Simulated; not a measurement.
Cu(PMe2H)H (C2H8CuP), relaxed as a singlet with RKS PBE-D4/def2-SVP, starting from the GFN2-xTB geometry. Force threshold 0.02 eV/Å.

Start:

```xyz
12

Cu    2.001   -0.968    1.074
P    -0.051   -0.332    0.476
C    -0.348    1.478    0.434
C    -0.587   -0.836   -1.205
H    -1.203   -0.703    1.168
H    -0.225    1.886    1.436
H    -1.347    1.708    0.064
H     0.397    1.937   -0.217
H     0.152   -0.483   -1.925
H    -0.625   -1.923   -1.258
H    -1.564   -0.422   -1.450
H     3.400   -1.343    1.402
```

Estimate the energy that the relaxation releases and the steps that it takes.

0.09 eV, in 4 steps; 4.2 s on 4 threads of Arm Neoverse V1 on a shared host. No frequencies were taken in this run, so the end may be a saddle point.

Does the start keep its bonding and symmetry?

By distances, no bond broke or formed. The bond that changes most is Cu1–H12, from 1.48 to 1.53 Å (atoms count from 1). Point group Cs at the start, Cs at the end, both within 0.05 Å.

Predict the relaxed structure.


```tsv
atom	x (Å)	y (Å)	z (Å)
Cu1	1.967	-0.961	1.070
P2	-0.047	-0.316	0.454
C3	-0.345	1.508	0.441
C4	-0.590	-0.853	-1.230
H5	-1.174	-0.752	1.233
H6	-0.186	1.910	1.461
H7	-1.368	1.765	0.098
H8	0.397	1.983	-0.231
H9	0.142	-0.479	-1.974
H10	-0.588	-1.960	-1.277
H11	-1.599	-0.474	-1.487
H12	3.390	-1.372	1.442
```
Bond lengths: 2 × C–P 1.85 Å; 1 × Cu–P 2.20 Å; 6 × C–H 1.11 Å; 1 × H–P 1.44 Å; 1 × Cu–H 1.53 Å.
